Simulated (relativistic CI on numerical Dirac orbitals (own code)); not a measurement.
**Electric-dipole transitions in At XLIV**

Computed by Dirac-Coulomb-Breit CI, separate exchange-only KLI orbitals for each configuration, model QED (radiative potential, 1s self-energy scaled to tabulated hydrogen-like ionisation energies), unscaled Slater integrals (own radial code, finite nucleus).

Configuration list (outside the closed core [Ar] 3d10): 4s2.4p6.4d6, 4s2.4p6.4d5.4f, 4s2.4p5.4d7, 4s.4p6.4d7, 4s2.4p5.4d6.4f, 4s.4p6.4d6.4f, 4s2.4p6.4d5.5s, 4s2.4p6.4d4.4f.5s, 4s2.4p6.4d5.5d, 4s.4p6.4d6.5s, 4s2.4p6.4d5.6s, 4p6.4d8, 4p5.4d9, 4p5.4d8.4f, 4s2.4p6.4d4.5s2, 4s2.4p6.4d3.4f.5s2, 4s2.4p5.4d4.4f.5s2, 4s.4p6.4d4.4f.5s2. Double excitations out of closed p, d and f shells are left out; levels of such configurations are missing from the list, as are those of other unlisted configurations, and high levels can miss mixing partners.

```
λ vac (nm)                 Lower                       Upper   A (s⁻¹)        gf  Branching (%)
    3.7448  4s2.4p6.4d6 3F_4 [1]  4s2.4p6.4d5.4f 3F°_4 [254]  1.87e+12  3.54e+00           71.5
    3.7558  4s2.4p6.4d6 5D_4 [5]  4s2.4p6.4d5.4f 3F°_4 [388]  1.93e+12  3.67e+00           39.2
    3.7638  4s2.4p6.4d6 3F_4 [1]  4s2.4p6.4d5.4f 3F°_3 [244]  7.66e+11  1.14e+00           80.6
    3.7669  4s2.4p6.4d6 5D_3 [4]  4s2.4p6.4d5.4f 5P°_2 [381]  4.68e+12  4.98e+00           84.3
    3.7745  4s2.4p6.4d6 5D_1 [6]  4s2.4p6.4d5.4f 3D°_2 [391]  2.51e+12  2.69e+00           75.5
    3.7751  4s2.4p6.4d6 3F_4 [1]  4s2.4p6.4d5.4f 3G°_5 [242]  7.82e+11  1.84e+00           96.5
    3.7772  4s2.4p6.4d6 5D_3 [4]  4s2.4p6.4d5.4f 5F°_3 [377]  3.00e+12  4.49e+00           74.9
    3.7792  4s2.4p6.4d6 3F_4 [1]  4s2.4p6.4d5.4f 5D°_4 [240]  3.27e+12  6.30e+00           95.8
    3.7796  4s2.4p6.4d6 3P_2 [2]  4s2.4p6.4d5.4f 3D°_3 [261]  3.44e+12  5.16e+00           87.7
    3.7801  4s2.4p6.4d6 3P_2 [2]  4s2.4p6.4d5.4f 3S°_1 [260]  4.29e+12  2.76e+00           93.1
    3.7802  4s2.4p6.4d6 3P_0 [3]  4s2.4p6.4d5.4f 3D°_1 [306]  3.04e+12  1.95e+00           89.9
    3.7840  4s2.4p6.4d6 3F_4 [1]  4s2.4p6.4d5.4f 3D°_3 [237]  4.30e+12  6.46e+00           91.1
    3.7852  4s2.4p6.4d6 3G_5 [7]  4s2.4p6.4d5.4f 3H°_6 [398]  2.18e+12  6.09e+00           55.5
    3.7856  4s2.4p6.4d6 3H_6 [8]  4s2.4p6.4d5.4f 3H°_6 [398]  1.74e+12  4.85e+00           44.2
    3.7861  4s2.4p6.4d6 3G_5 [7]  4s2.4p6.4d5.4f 3H°_6 [397]  1.06e+12  2.96e+00           71.6
    3.7902  4s2.4p6.4d6 3H_6 [8]  4s2.4p6.4d5.4f 3I°_7 [395]  4.60e+12  1.49e+01          100.0
    3.7920  4s2.4p6.4d6 5D_4 [5]  4s2.4p6.4d5.4f 3D°_3 [375]  3.17e+12  4.79e+00           77.7
    3.7933  4s2.4p6.4d6 3F_4 [1]  4s2.4p6.4d5.4f 3H°_4 [233]  5.78e+11  1.12e+00           76.8
    3.7941  4s2.4p6.4d6 3F_4 [1]  4s2.4p6.4d5.4f 3G°_5 [232]  3.74e+12  8.89e+00           98.6
    3.7949  4s2.4p6.4d6 3P_2 [2]  4s2.4p6.4d5.4f 3P°_2 [252]  3.13e+12  3.38e+00           96.6
    3.7956  4s2.4p6.4d6 3G_5 [7]  4s2.4p6.4d5.4f 3G°_5 [393]  3.57e+12  8.47e+00           67.6
    3.7960  4s2.4p6.4d6 3H_6 [8]  4s2.4p6.4d5.4f 3G°_5 [393]  1.09e+12  2.59e+00           20.7
    3.8010  4s2.4p6.4d6 5D_3 [4]  4s2.4p6.4d5.4f 5F°_4 [371]  2.18e+12  4.25e+00           55.9
    3.8029  4s2.4p6.4d6 3G_5 [7]  4s2.4p6.4d5.4f 3F°_4 [388]  2.77e+12  5.40e+00           56.2
    3.8091  4s2.4p6.4d6 5D_4 [5]  4s2.4p6.4d5.4f 5F°_4 [371]  1.32e+12  2.59e+00           33.9
    3.8125  4s2.4p6.4d6 5D_4 [5]  4s2.4p6.4d5.4f 1H°_5 [369]  1.88e+12  4.51e+00           59.2
    3.8173  4s2.4p6.4d6 5D_4 [5]  4s2.4p6.4d5.4f 3G°_5 [366]  1.65e+12  3.97e+00           57.9
    3.8372  4s2.4p6.4d6 3G_5 [7]  4s2.4p6.4d5.4f 3H°_6 [376]  1.63e+12  4.67e+00           35.6
    3.8376  4s2.4p6.4d6 3H_6 [8]  4s2.4p6.4d5.4f 3H°_6 [376]  2.95e+12  8.46e+00           64.4
    3.8577  4s2.4p6.4d6 5D_3 [4]  4s2.4p6.4d5.4f 3F°_3 [354]  1.04e+12  1.62e+00           44.2
```

Terms are leading LS components. Brackets give the number of a level in order of energy, since labels repeat. The list gives strong lines, with weight on those to low levels, without lines whose two gauges differ by over a factor of 2.5, among the lowest 400 of 8057 levels, so that lines to higher ones, which can be the strongest, are missing. Levels whose partners in the same complex of configurations lie outside the list can be far off, and so can their lines. Rates are taken at the computed energies, electric ones in the length gauge.

At this charge energies of transitions that change n are usually good to better than 1 %, and those within a shell (Δn = 0) to a few per cent.

LS names give the leading component of a level, which can be under half, so a name can repeat, a term be missing and a line seem to break the LS rules.

Time and hardware: the run behind this took 12 s of wall time on one thread of Intel Xeon Platinum 8259CL (Skylake/Cascade Lake). The host was shared, so the time is rough.
